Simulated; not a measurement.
A geometry optimisation was started from the structure below. [SiH3]+, start shape: trigonal planar.

```xyz
4

Si     0.0000     0.0000     0.0000
H      1.4067     0.0000     0.0000
H     -0.7033     1.2182     0.0000
H     -0.7033    -1.2182     0.0000
```
Charge +1, spin multiplicity 1.

Method: PBE0-D3(BJ)/def2-TZVP, restricted.

After 4 energy evaluations the energy has fallen by 3.12 kcal/mol and the intended bonds are there, in a shape that is trigonal planar. The end point (D3h): minimum.

Final geometry:
```xyz
4

Si     0.0000     0.0000     0.0000
H      1.4720     0.0000     0.0000
H     -0.7360     1.2748     0.0000
H     -0.7360    -1.2748     0.0000
```

Bonds are judged by distance (1.2 times the sum of covalent radii, 1.32 for bridging hydrogen, 1.5 where pieces are held stiffly; atoms across a flat four-ring of two O, N, S or halogen bridges, and doubly bridged s-block atoms, are not joined).

The first relaxation and Hessian took about 4 core-seconds (a rough figure).
